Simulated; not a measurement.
Relaxation of CH7NSi (intended: SMILES C[SiH2]N; every atom displaced at random, sigma 0.10 A; pre-relaxed with PBE0/def2-TZVP). Method: frozen-core MP2/def2-TZVP, restricted.

Input:
```yaml
crystal:
  periodic: [false, false, false]
  atoms:
    - { symbol: C, position_ang: [1.329588, 0.458225, 0.110323] }
    - { symbol: Si, position_ang: [-0.160698, -0.628064, -0.167464] }
    - { symbol: N, position_ang: [-1.598001, 0.319104, -0.059579] }
    - { symbol: H, position_ang: [2.249858, -0.127411, 0.040471] }
    - { symbol: H, position_ang: [1.371449, 1.261142, -0.628554] }
    - { symbol: H, position_ang: [1.302347, 0.911501, 1.105121] }
    - { symbol: H, position_ang: [-0.087279, -1.763655, 0.805009] }
    - { symbol: H, position_ang: [-0.160201, -1.222731, -1.532055] }
    - { symbol: H, position_ang: [-2.450613, -0.040719, -0.458137] }
    - { symbol: H, position_ang: [-1.79635, 0.832609, 0.784865] }
basis:
  gaussian: { orbitals: def2-TZVP }
correlation:
  method: mp2
scf:
  omitted_lower_state_checks: [cluster_reference, increment]
magnetization:
  spin_polarized: false
relax:
  f_tol: 0.004
  max_steps: 150
  escape_saddle: false
```

Output:

```
[...]
these checks for a lower state are left out or cut short: cluster_reference, increment
integrals: 0.12 GiB planned
1071 factors; integrals over basis functions are off by at most 4.1e-4 eV
mean field: 0.42 GiB planned
mean field evaluation 1: about -10483.8567 eV, gradient 3.9e1 eV
mean field evaluation 2: about -10484.0418 eV, gradient 4.0e1 eV
mean field evaluation 4: about -10487.5362 eV, gradient 3.3e0 eV
mean field evaluation 8: about -10487.5838 eV, gradient 1.8e-1 eV
mean field -10487.58394872 eV, -385.4116013756 hartree, gradient 2.3e-6 eV, S^2 0.000000; 0 other end points of the search recorded, 0 dependent functions left out
7 core orbitals not correlated
reference -10487.58394872 eV, -385.4116013756 hartree; 10, 10 occupied and 124, 124 virtual orbitals, 1071 factors
densities: 0.48 GiB planned
second order -13.76857038 eV of doubles, -0.00000000 eV of singles
the calculation of the forces begins
mean field evaluation 16: about -10487.5839 eV, gradient 2.3e-6 eV
relax step   1: F+E_penalty+E_count = -10501.35251910 eV  Δ(F+E_penalty+E_count) = +0.000e0 eV  max|allowed force component| = 2.773e-1 eV/Å  Δτ_max = 0.0000 Å  (51 SCF iters, accepted)
these checks for a lower state are left out or cut short: starts, cluster_reference, orbital_swaps, neighbouring_geometries, increment
integrals: 0.12 GiB planned
1071 factors; integrals over basis functions are off by at most 4.0e-4 eV
mean field: 0.42 GiB planned
mean field -10487.58440683 eV, -385.4116182111 hartree, gradient 8.6e-6 eV, S^2 0.000000; 0 other end points of the search recorded, 0 dependent functions left out
7 core orbitals not correlated
reference -10487.58440683 eV, -385.4116182111 hartree; 10, 10 occupied and 124, 124 virtual orbitals, 1071 factors
densities: 0.48 GiB planned
second order -13.76979841 eV of doubles, -0.00000000 eV of singles
the calculation of the forces begins
relax step   2: F+E_penalty+E_count = -10501.35420525 eV  Δ(F+E_penalty+E_count) = -1.686e-3 eV  max|allowed force component| = 9.109e-2 eV/Å  Δτ_max = 0.0059 Å  (51 SCF iters, accepted)
these checks for a lower state are left out or cut short: starts, cluster_reference, orbital_swaps, neighbouring_geometries, increment
integrals: 0.12 GiB planned
1071 factors; integrals over basis functions are off by at most 4.0e-4 eV
mean field: 0.42 GiB planned
mean field evaluation 32: about -10487.5840 eV, gradient 2.3e-2 eV
mean field -10487.58395590 eV, -385.4116016395 hartree, gradient 8.6e-6 eV, S^2 0.000000; 0 other end points of the search recorded, 0 dependent functions left out
7 core orbitals not correlated
reference -10487.58395590 eV, -385.4116016395 hartree; 10, 10 occupied and 124, 124 virtual orbitals, 1071 factors
densities: 0.48 GiB planned
second order -13.77044445 eV of doubles, -0.00000000 eV of singles
the calculation of the forces begins
relax step   3: F+E_penalty+E_count = -10501.35440035 eV  Δ(F+E_penalty+E_count) = -1.951e-4 eV  max|allowed force component| = 8.265e-3 eV/Å  Δτ_max = 0.0027 Å  (51 SCF iters, accepted)
these checks for a lower state are left out or cut short: starts, cluster_reference, orbital_swaps, neighbouring_geometries, increment
integrals: 0.12 GiB planned
1071 factors; integrals over basis functions are off by at most 4.0e-4 eV
mean field: 0.42 GiB planned
mean field -10487.58379215 eV, -385.4115956220 hartree, gradient 8.6e-6 eV, S^2 0.000000; 0 other end points of the search recorded, 0 dependent functions left out
7 core orbitals not correlated
reference -10487.58379215 eV, -385.4115956220 hartree; 10, 10 occupied and 124, 124 virtual orbitals, 1071 factors
densities: 0.48 GiB planned
second order -13.77062403 eV of doubles, -0.00000000 eV of singles
the calculation of the forces begins
relax step   4: F+E_penalty+E_count = -10501.35441618 eV  Δ(F+E_penalty+E_count) = -1.583e-5 eV  max|allowed force component| = 5.759e-3 eV/Å  Δτ_max = 0.0020 Å  (52 SCF iters, accepted)
these checks for a lower state are left out or cut short: starts, cluster_reference, orbital_swaps, neighbouring_geometries, increment
integrals: 0.12 GiB planned
1071 factors; integrals over basis functions are off by at most 4.1e-4 eV
mean field: 0.42 GiB planned
mean field -10487.58360609 eV, -385.4115887845 hartree, gradient 8.6e-6 eV, S^2 0.000000; 0 other end points of the search recorded, 0 dependent functions left out
7 core orbitals not correlated
reference -10487.58360609 eV, -385.4115887845 hartree; 10, 10 occupied and 124, 124 virtual orbitals, 1071 factors
densities: 0.48 GiB planned
second order -13.77082332 eV of doubles, -0.00000000 eV of singles
the calculation of the forces begins
relax step   5: F+E_penalty+E_count = -10501.35442941 eV  Δ(F+E_penalty+E_count) = -1.323e-5 eV  max|allowed force component| = 6.763e-3 eV/Å  Δτ_max = 0.0033 Å  (52 SCF iters, accepted)
these checks for a lower state are left out or cut short: starts, cluster_reference, orbital_swaps, neighbouring_geometries, increment
integrals: 0.12 GiB planned
1071 factors; integrals over basis functions are off by at most 4.1e-4 eV
mean field: 0.42 GiB planned
mean field evaluation 64: about -10487.5834 eV, gradient 2.7e-3 eV
mean field -10487.58350235 eV, -385.4115849719 hartree, gradient 8.6e-6 eV, S^2 0.000000; 0 other end points of the search recorded, 0 dependent functions left out
7 core orbitals not correlated
reference -10487.58350235 eV, -385.4115849719 hartree; 10, 10 occupied and 124, 124 virtual orbitals, 1071 factors
densities: 0.48 GiB planned
second order -13.77093656 eV of doubles, -0.00000000 eV of singles
the calculation of the forces begins
relax step   6: F+E_penalty+E_count = -10501.35443891 eV  Δ(F+E_penalty+E_count) = -9.501e-6 eV  max|allowed force component| = 1.834e-3 eV/Å  Δτ_max = 0.0038 Å  (51 SCF iters, accepted)
these checks for a lower state are left out or cut short: cluster_reference, increment
integrals: 0.12 GiB planned
1071 factors; integrals over basis functions are off by at most 4.1e-4 eV
mean field: 0.42 GiB planned
mean field -10487.58350235 eV, -385.4115849719 hartree, gradient 8.6e-6 eV, S^2 0.000000; 1 other end points of the search recorded, 0 dependent functions left out
7 core orbitals not correlated
reference -10487.58350235 eV, -385.4115849719 hartree; 10, 10 occupied and 124, 124 virtual orbitals, 1071 factors
densities: 0.48 GiB planned
second order -13.77093656 eV of doubles, -0.00000000 eV of singles
the calculation of the forces begins
Total energy: -10501.35443891 eV, -385.9176575563 hartree
Atom 0 at     1.327591     0.456741     0.110743 Å, force    -0.000212     0.001834     0.000830 eV/Å
Atom 1 at    -0.159371    -0.635643    -0.172016 Å, force    -0.001040    -0.000660     0.000028 eV/Å
Atom 2 at    -1.595863     0.320537    -0.062353 Å, force     0.001400    -0.000474    -0.000906 eV/Å
Atom 3 at     2.251060    -0.122534     0.046780 Å, force     0.000232    -0.000886    -0.000067 eV/Å
Atom 4 at     1.369477     1.258827    -0.627231 Å, force    -0.000037    -0.000197    -0.000321 eV/Å
Atom 5 at     1.292349     0.910725     1.103754 Å, force     0.000503     0.000146     0.000346 eV/Å
Atom 6 at    -0.085916    -1.762921     0.796074 Å, force     0.000176     0.000016    -0.000344 eV/Å
Atom 7 at    -0.158639    -1.224595    -1.530215 Å, force     0.000137     0.000031    -0.000150 eV/Å
Atom 8 at    -2.455598    -0.042155    -0.447489 Å, force    -0.000984     0.000093     0.000772 eV/Å
Atom 9 at    -1.784990     0.841018     0.781953 Å, force    -0.000174     0.000097    -0.000188 eV/Å
Dipole moment:    -0.134952     0.078041     0.144142 e Å
Checks for a lower state left out: cluster_reference, increment
```

Vibrations at the relaxed geometry, end of the output:

```
Atom 2 at    -1.595863     0.320537    -0.062353 Å, force     0.001397    -0.000475    -0.000909 eV/Å
Atom 3 at     2.251060    -0.122534     0.046780 Å, force     0.000231    -0.000885    -0.000067 eV/Å
Atom 4 at     1.369477     1.258827    -0.627231 Å, force    -0.000038    -0.000197    -0.000321 eV/Å
Atom 5 at     1.292350     0.910725     1.103754 Å, force     0.000503     0.000147     0.000348 eV/Å
Atom 6 at    -0.085916    -1.762921     0.796074 Å, force     0.000176     0.000017    -0.000344 eV/Å
Atom 7 at    -0.158639    -1.224595    -1.530215 Å, force     0.000137     0.000032    -0.000149 eV/Å
Atom 8 at    -2.455598    -0.042155    -0.447489 Å, force    -0.000982     0.000094     0.000773 eV/Å
Atom 9 at    -1.784990     0.841018     0.781953 Å, force    -0.000174     0.000097    -0.000187 eV/Å
Dipole moment:    -0.134952     0.078042     0.144142 e Å
Vibrations: 152.12 169.84 269.34 413.84 506.41 659.73 694.40 752.39 839.16 887.03 897.26 972.40 1009.96 1293.82 1473.86 1476.45 1593.90 2232.79 2280.98 3065.63 3158.48 3172.30 3576.70 3678.00 cm⁻¹, zero-point energy 2.183782 eV
Checks for a lower state left out: cluster_reference, increment
```

Outcome: the intended bonds are there; minimum. Bonds are judged by distance (1.2 times the sum of covalent radii, 1.32 for bridging hydrogen, 1.5 where pieces are held stiffly; atoms across a flat four-ring of two O, N, S or halogen bridges, and doubly bridged s-block atoms, are not joined).
